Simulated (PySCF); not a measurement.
## ³³S chemical shifts

[PySCF 2.14: structure optimised with GFN2-xTB; shieldings: GIAO PBE0/pcSseg-1; relativity neglected; single conformer; no solvent; one averaged value for each set of equivalent atoms]

Shieldings were converted by a linear fit to measured shifts: ³³S: δ = 158.28 − 0.937σ (rms 33.3 ppm, 20 shifts vs sulfate, solution or neat liquid). Occasional misses reach two or three times the rms, and more in compound classes unlike the fitted ones.

Task: Match the shifts 34, -105, -252, -439, -533 ppm to `S[SiH2]O[SiH2]C1CC1`, `O=[S@@]1CC[C@@]12C=NC2`, `CSC1=C[SiH2][C@H]2C[C@@H]1C2`, `CCOc1cncs1`, `C=CC(C=C)/C=C\S[SiH3]`.

Result: 34: O=[S@@]1CC[C@@]12C=NC2 (sulfoxide sulfur); -105: CCOc1cncs1 (aromatic ring sulfur); -252: CSC1=C[SiH2][C@H]2C[C@@H]1C2 (sulfide sulfur); -439: C=CC(C=C)/C=C\S[SiH3] (sulfur bonded to C, Si); -533: S[SiH2]O[SiH2]C1CC1 (sulfur bonded to Si, H).

Cost: 5 timed runs behind this (PBE0/pcSseg-1 NMR shielding; inputs of 15 to 21 atoms) took 23 s to 1.9 min of wall time each (median 48 s), on one thread of Arm Neoverse N1 or Arm Neoverse V1 (where recorded). Some hosts were shared with other jobs.
